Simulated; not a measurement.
`C[Si](F)(F)N=C=O` + `C[CH2][Zn][F]` → `O=C=N[Si](F)(F)F` + `C[CH2][Zn][CH3]`  (redistribution)

Program: an electronic-structure code. Geometries: PBE0-D4/def2-TZVP. ΔE: electronic, gas phase. CBS: MP2 limit from def2 TZ/QZ plus the TZ coupled-cluster correction, frozen cores. Functionals use def2-TZVPP. B3LYP here is the variant with VWN-RPA as its local correlation; programs differ in this. Scalar relativity is left out up to krypton. Each species was taken in one conformer, which may not be the lowest.

`C[Si](F)(F)N=C=O`:

```xyz
10

C    -0.041   -0.427    1.571
Si    0.423   -0.471   -0.198
F     1.990   -0.326   -0.375
F     0.024   -1.856   -0.855
N    -0.321    0.764   -1.080
C    -0.654    1.442   -2.007
O    -1.003    2.126   -2.877
H     0.250    0.525    2.019
H     0.453   -1.232    2.119
H    -1.121   -0.544    1.685
```

`C[CH2][Zn][F]`:

```xyz
9

C    -0.495   -0.982    0.348
C    -0.268    0.250   -0.525
Zn    1.180    1.396    0.031
F     2.498    2.442    0.535
H    -0.732   -0.715    1.381
H    -1.330   -1.582   -0.028
H     0.381   -1.633    0.376
H    -0.063   -0.045   -1.559
H    -1.170    0.868   -0.560
```

`O=C=N[Si](F)(F)F`:

```xyz
7

O     0.547   -0.239   -2.969
C     0.345   -0.171   -1.831
N     0.140   -0.110   -0.656
Si   -0.179    0.084    0.964
F     0.271   -1.187    1.760
F    -1.713    0.300    1.199
F     0.590    1.324    1.532
```

`C[CH2][Zn][CH3]`:

Cartesian coordinates in Å:
```
C -1.241 -1.134 -1.277
C -0.841 0.310 -0.975
Zn 0.463 0.536 0.465
C 1.760 0.759 1.897
H -1.689 -1.625 -0.409
H -1.973 -1.196 -2.090
H -0.382 -1.742 -1.577
H -0.433 0.781 -1.876
H -1.731 0.898 -0.718
H 2.598 0.067 1.780
H 1.305 0.570 2.873
H 2.164 1.775 1.908
```

```
             level  ΔE (kJ/mol)  difference from CCSD(T)/CBS
       LDA (SPW92)        -25.3                         -0.7
            B97M-V        -22.3                          2.3
          B3LYP-D4        -19.9                          4.7
        r2SCAN0-D4        -27.2                         -2.6
           ωB97M-V        -24.3                          0.3
            r2SCAN        -23.6                          1.0
              PBE0        -22.3                          2.3
           r2SCAN0        -27.6                         -3.0
      MP2/def2-SVP        -22.9                          1.7
     CCSD/def2-SVP        -18.5                          6.1
  CCSD(T)/def2-SVP        -19.9                          4.7
    MP2/def2-TZVPP        -33.2                         -8.6
   CCSD/def2-TZVPP        -30.4                         -5.8
CCSD(T)/def2-TZVPP        -30.7                         -6.1
     HF/def2-QZVPP        -24.8                         -0.2
SCS-MP2/def2-QZVPP        -26.3                         -1.7
       CCSD(T)/CBS        -24.6                            0
```

Largest T1 diagnostic among the species: 0.015.

From r2SCAN to r2SCAN0 (25 % exact exchange), in def2-TZVPP and without D4, ΔE moves by −4.0 kJ/mol. At CCSD(T), def2-SVP lies +4.6 kJ/mol from the extrapolated value and def2-TZVPP −6.1 kJ/mol.

CCSD(T)/CBS has its own doubt, a few kJ/mol, so smaller differences from it don't rank the levels.

Wall-clock times of runs on species here (7 to 12 atoms): PBE0-D4/def2-TZVPP single point (4 runs), 2.4 to 11 s each on 2 to 4 threads; r2SCAN0-D4/def2-TZVPP single point (4 runs), 3.7 to 11 s each on 2 to 4 threads; B97M-V/def2-TZVPP single point (4 runs), 4.7 to 24 s each on 2 to 4 threads; wB97M-V/def2-TZVPP single point (4 runs), 7.5 to 28 s each on 2 to 4 threads; MP2/def2-QZVPP single point (2 runs), 14 to 29 s each on 4 threads; CCSD(T)/def2-TZVPP single point (2 runs), 1.9 to 6.5 min each on 4 threads. They ran on AMD EPYC 7R13 or Arm Neoverse V1 (where recorded). Some hosts were shared, so the times are rough. The program was a development build.
